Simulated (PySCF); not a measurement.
CF3, SMILES F[C-](F)F, charge -1. Atoms are numbered in the order given.

```xyz
4

C      0.0000     0.0000    -0.5495
F      1.0932     0.6311     0.1221
F     -1.0932     0.6311     0.1221
F      0.0000    -1.2623     0.1221
```
Charge -1, spin multiplicity 1.

Geometry optimised at ωB97X-D3(BJ)/def2-SVPD.

Two levels are set side by side: PBE/pcSseg-2 (PySCF) and B3LYP/pcSseg-2 (PySCF). GIAO shifts against CFCl3 (¹⁹F), TMS (¹³C) at the same level; non-relativistic, no solvent, atoms listed together averaged. Differences are taken from unrounded values.

```json
[
 {"quantity": "δ(¹³C) of C1 (ppm)", "B3LYP": "198.1"},
 {"quantity": "δ(¹⁹F) of F2, F3, F4 (ppm)", "B3LYP": "-38.5"}
]
```

Problem. What does PBE give, and how far is it from B3LYP? (An estimate is asked for; the answer gives what the named calculation found.)

Solution. 
```json
[
 {"quantity": "δ(¹³C) of C1 (ppm)", "PBE": "199.2", "PBE minus B3LYP": "1.1"},
 {"quantity": "δ(¹⁹F) of F2, F3, F4 (ppm)", "PBE": "-49.9", "PBE minus B3LYP": "-11.4"}
]
```

Rough cost on one machine, each run with all the roots and properties that it gave: B3LYP against PBE within a factor of 2.
